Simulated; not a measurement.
A set of 12 reactions (group exchange), with CCSD(T)/CBS values in kJ/mol:

```json
{"reaction": "`CB[SiH3]` + `CBr` → `CBCBr` + SiH₄", "ΔE": "-41.6"}
{"reaction": "`FC(F)=NP` + `[BH2][GeH2][CH3]` → `[BH2][GeH2][PH2]` + `CN=C(F)F`", "ΔE": "0.5"}
{"reaction": "`N#[C][GaH][OH]` + `[CH3][AlH2]` → `[OH][GaH][CH2][AlH2]` + `C#N`", "ΔE": "26.2"}
{"reaction": "`CO[Si](Cl)(Cl)[SeH]` + `C=CC=[Se]` → `C=CC(=[Se])[SeH]` + `CO[SiH](Cl)Cl`", "ΔE": "74.8"}
{"reaction": "`FCCCS` + `[CH3][GeH3]` → `[CH3][GeH2][CH2]S` + `CCF`", "ΔE": "-24.7"}
{"reaction": "`CBC(C)F` + `BC` → `BCBC` + `CCF`", "ΔE": "-20.7"}
{"reaction": "`[F][Ge]([F])([F])[F]` + GeH₄ → `[F][Ge]([F])([F])[GeH3]` + H–F", "ΔE": "1.0"}
{"reaction": "`BO[SiH3]` + `NC(F)(S)C=O` → `BO[SiH2]N` + `O=CC(F)S`", "ΔE": "-99.7"}
{"reaction": "`[CH3][Ti]([CH3])([F])[F]` + CH₄ → `[CH3][Ti]([CH3])([CH3])[F]` + H–F", "ΔE": "220.8"}
{"reaction": "`[F][AlH][SiH2][SiH2][AlH2]` + `C#CO` → `C#C[SiH2][AlH2]` + `O[SiH2][AlH][F]`", "ΔE": "-128.6"}
{"reaction": "`[OH][GaH2]` + `[GeH3][I]` → `[OH][GaH][GeH3]` + HI", "ΔE": "41.2"}
{"reaction": "`N[BH][SbH2]` + `[SiH3]CS` → `SC[SiH2][SbH2]` + `BN`", "ΔE": "-32.6"}
```

Computed with an electronic-structure code on PBE0-D4/def2-TZVP structures; ΔE is electronic, products minus reactants. CCSD(T)/CBS adds triple-zeta CCSD(T) − MP2 to the extrapolated MP2 energy (def2 sets, frozen cores). This one scheme is used for every species. DFT in def2-TZVPP. B3LYP here is the variant with VWN-RPA as its local correlation; programs differ in this. Elements past krypton have def2 core potentials. For Br, Ga, Ge, I, Sb, Se, Ti outer-core shells are correlated without core-valence functions, which leaves a few kJ/mol of doubt a bond. Scalar relativity is left out up to krypton. One conformer a species, not always the lowest. Close contacts that the SMILES don't draw, and that count in the energies: Br···B 2.47 Å in `CBCBr`; Al···F 1.96 Å in `[F][AlH][SiH2][SiH2][AlH2]`.

(1) Give the mean, mean absolute and largest difference (level minus CCSD(T)/CBS, kJ/mol) for: PBE-D4, r2SCAN-D4, ωB97M-V, B2PLYP, PBE, r2SCAN, PBE0, B3LYP, HF/def2-TZVPP, SCS-MP2/def2-TZVPP, CCSD/def2-TZVPP, HF/def2-QZVPP, MP2/CBS(def2), CCSD/CBS(def2). (Estimate.)

The largest T1 diagnostic in the set is 0.021, for `[CH3][Ti]([CH3])([F])[F]` (customary mark 0.02).

CCSD(T)/CBS is a level of theory with its own doubt, and the functionals carry their triple-zeta basis error, so these figures describe this set and don't rank the functionals.

Results:

(1) Computed: 
```csv
level,mean,mean absolute,largest
PBE-D4,2.5,9.5,39.0
r2SCAN-D4,4.5,6.9,22.7
ωB97M-V,4.3,4.4,12.0
B2PLYP,2.5,5.3,16.8
PBE,3.1,9.2,32.5
r2SCAN,4.7,7.0,21.2
PBE0,4.1,6.5,28.7
B3LYP,3.2,5.6,20.3
HF/def2-TZVPP,8.9,14.4,37.5
SCS-MP2/def2-TZVPP,1.6,7.2,19.9
CCSD/def2-TZVPP,2.9,4.0,15.9
HF/def2-QZVPP,9.0,15.0,39.5
MP2/CBS(def2),-2.3,4.6,-12.5
CCSD/CBS(def2),0.6,2.0,-5.9
```

Wall-clock times of runs on species here (2 to 14 atoms): PBE-D4/def2-TZVPP single point (46 runs), 0.2 to 5.5 s each on 2 to 8 threads, plus one NVIDIA H100 GPU for one of the runs; r2SCAN-D4/def2-TZVPP single point (46 runs), 0.5 to 11 s each on 2 to 8 threads, plus one NVIDIA H100 GPU for one of the runs; CCSD(T)/def2-QZVPP single point (12 runs), 0.75 s to 6.2 min each on 2 to 4 threads, plus one NVIDIA H100 GPU for 3 of the runs; wB97M-V/def2-TZVPP single point (46 runs), 0.55 to 24 s each on 2 to 8 threads, plus one NVIDIA H100 GPU for one of the runs; MP2/def2-QZVPP single point (34 runs), 4.2 to 48 s each on 2 to 8 threads, plus one NVIDIA H100 GPU for one of the runs; PBE0-D4/def2-TZVP vibrational analysis (39 runs), 1.2 s to 4.1 min each on 2 to 8 threads. They ran on various AMD EPYC, Arm Neoverse and Intel Xeon processors (where recorded). Some hosts and some GPUs were shared, so the times are rough. The program was a development build.
